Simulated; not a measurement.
The numbers below are computed, except where a source is named.
The hassium ion Hs2+ inside a hard spherical wall (all orbitals vanish at R), configuration held at [Rn] 5f14 6d5 7s1 and not refilled when levels cross. Code: a radial shooting solver on a logarithmic mesh with Libxc functionals. Model: scalar-relativistic Kohn-Sham, r2SCAN, spin-unpolarised, spherical densities, finite nucleus; meta-GGA in the generalised Kohn-Sham scheme; Fermi nuclear charge, rms radius 5.97 fm (estimated from 0.836 A^(1/3) + 0.57 fm). Eigenvalues in eV, with the zero of energy where the potential of the charges vanishes at infinity; a dash marks a level that is unbound or too diffuse for the functional's potential to be trusted. A positive occupied level is held by the wall or, in an anion where self-interaction has pushed it up, behind a barrier. The pressure on the wall is -dE/dV.

| R (bohr) | E (hartree) | kinetic (hartree) | e(6p) | e(5f) | e(7s) | e(6d) | e(7p, empty) | e(7d, empty) | pressure (GPa) |
|---|---|---|---|---|---|---|---|---|---|
| free | -42529.4316 | 54627.188 | -67.676 | -63.275 | -23.749 | -23.125 | -13.446 | - | 0 |
| 20 | -42529.4316 | 54627.188 | -67.676 | -63.275 | -23.749 | -23.125 | -13.446 | - | < 0.0001 |
| 15 | -42529.4316 | 54627.188 | -67.676 | -63.275 | -23.749 | -23.125 | -13.446 | - | < 0.0001 |
| 8 | -42529.4315 | 54627.189 | -67.674 | -63.272 | -23.747 | -23.123 | -13.407 | -5.176 | 0.00377 |
| 6 | -42529.4280 | 54627.233 | -67.559 | -63.150 | -23.628 | -23.020 | -12.799 | -1.855 | 0.485 |
| 5 | -42529.4040 | 54627.455 | -67.066 | -62.614 | -23.037 | -22.564 | -11.012 | 3.525 | 5.14 |
| 4 | -42529.2355 | 54628.598 | -65.099 | -60.404 | -20.014 | -20.542 | -4.378 | 17.632 | 55.4 |
| 3.5 | -42528.9117 | 54630.433 | -62.711 | -57.637 | -15.331 | -17.735 | 4.397 | 32.965 | 195 |
| 2.5 | -42525.1576 | 54648.790 | -48.122 | -41.149 | 23.450 | 2.871 | 64.491 | 117.87 | 3690 |
| 1.5 | -42463.5829 | 54896.925 | 84.777 | 60.749 | 367.16 | 185.28 | 489.32 | 609.32 | 223000 |

Run times: 10 timed runs behind this took 0.21 to 0.23 s of wall time each (median 0.23 s), on one thread (processor not recorded).
